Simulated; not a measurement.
```yaml
crystal:
  periodic: [false, false, false]
  atoms:
    - {symbol: C, position_ang: [0.562702, 0.933270, 0.995072]}
    - {symbol: C, position_ang: [-0.102235, 0.010919, 0.289018]}
    - {symbol: Se, position_ang: [-1.514732, -0.993449, 1.073486]}
    - {symbol: B, position_ang: [0.315326, -0.209378, -1.180471]}
    - {symbol: F, position_ang: [-0.296632, -1.104373, -1.940101]}
    - {symbol: H, position_ang: [0.351170, 1.167919, 2.034063]}
    - {symbol: H, position_ang: [1.364005, 1.491497, 0.521874]}
    - {symbol: H, position_ang: [-1.796815, -1.768244, -0.139060]}
    - {symbol: H, position_ang: [1.205512, 0.425538, -1.670880]}
basis:
  gaussian: {orbitals: def2-TZVP, nuclear_model: gaussian}
total_charge: -1
magnetization: {spin_polarized: true, initial_magnetization: 1}
hamiltonian: {xc: {name: HF}}
correlation: {method: mp2, frozen_orbitals: {C: 0}}
scf: {lower_state_search: full}
```

```sh
$ dft run in.yaml --threads 4 --pin off --events-out ev --progress --plain --max-ram 10444MiB
```

It prints (some lines left out):

```
Functional definition: HF
Error: "frozen_orbitals" has no count for Se
```

(1) What is wrong with this run?

Results:

(1) Frozen orbitals are typed for one element alone, and the program wants a count for each. The program refused the input.
